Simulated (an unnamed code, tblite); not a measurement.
Removing an electron: trans-PtI2(PMe2H)2 (C₄H₁₄I₂P₂Pt). The state is a singlet with charge 0. Geometry: r2SCAN-D4/def2-SVP. The unnamed code, gas phase; energy differences of separate SCF runs; the oxidised species was run as a doublet alone.

| atom | x (Å) | y (Å) | z (Å) |
| --- | --- | --- | --- |
| Pt1 | -0.014 | 0.000 | 0.032 |
| I2 | -1.231 | -2.264 | -0.650 |
| P3 | 1.772 | -1.231 | 0.834 |
| C4 | 1.390 | -2.379 | 2.204 |
| C5 | 2.651 | -2.238 | -0.413 |
| H6 | 2.817 | -0.439 | 1.380 |
| H7 | 0.963 | -1.807 | 3.041 |
| H8 | 2.295 | -2.907 | 2.542 |
| H9 | 0.638 | -3.101 | 1.854 |
| H10 | 1.937 | -2.954 | -0.847 |
| H11 | 3.015 | -1.578 | -1.214 |
| H12 | 3.499 | -2.775 | 0.038 |
| I13 | 1.217 | 2.264 | 0.685 |
| P14 | -1.793 | 1.231 | -0.786 |
| C15 | -2.622 | 2.343 | 0.405 |
| C16 | -1.403 | 2.274 | -2.235 |
| H17 | -2.870 | 0.436 | -1.260 |
| H18 | -2.983 | 1.751 | 1.258 |
| H19 | -3.468 | 2.865 | -0.067 |
| H20 | -1.884 | 3.072 | 0.772 |
| H21 | -0.619 | 2.990 | -1.945 |
| H22 | -1.013 | 1.635 | -3.041 |
| H23 | -2.296 | 2.813 | -2.589 |

In the def2 sets I, Pt take a core potential; there is no spin–orbit coupling. The xTB rows come from tblite.

Q: Estimate orbital energies and vertical ionisation energies at: GFN1-xTB; GFN2-xTB; PBE-D4/def2-TZVP; r2SCAN-D4/def2-TZVP; PBE0-D4/def2-TZVP.

A: 
| level | −HOMO (eV) | vertical IE (eV) | −LUMO (eV) | HOMO–LUMO gap (eV) |
| --- | --- | --- | --- | --- |
| GFN1-xTB | 9.72 | 12.42 | 6.94 | 2.78 |
| GFN2-xTB | 9.91 | 12.27 | 7.65 | 2.26 |
| PBE-D4/def2-TZVP | 4.91 | 7.21 | 2.49 | 2.42 |
| r2SCAN-D4/def2-TZVP | 5.14 | 7.33 | 2.41 | 2.73 |
| PBE0-D4/def2-TZVP | 6.04 | 7.56 | 1.72 | 4.32 |

Relaxing the oxidised species (r2SCAN-D4/def2-SVP) changes its energy by -0.09 eV at PBE-D4/def2-TZVP, so the adiabatic ionisation energy to this nearest minimum is 7.12 eV. At PBE0-D4/def2-TZVP it is 7.43 eV.   Raw xTB energy differences between charge states are shifted by several eV; the methods need an empirical correction for them.

Wall time of the runs with 23 atoms in the input: PBE-D4/def2-TZVP single point in the unnamed code (3 runs), 9 to 15 s each on 6 threads; r2SCAN-D4/def2-TZVP single point in the unnamed code (2 runs), 18 to 25 s each on 6 threads; PBE0-D4/def2-TZVP single point in the unnamed code (2 runs), 18 to 48 s each on 6 threads. They ran on Intel Xeon at 2.7 GHz. The times give a sense of scale, and aren't a controlled comparison. The hosts were shared, and the unnamed code was a development build.
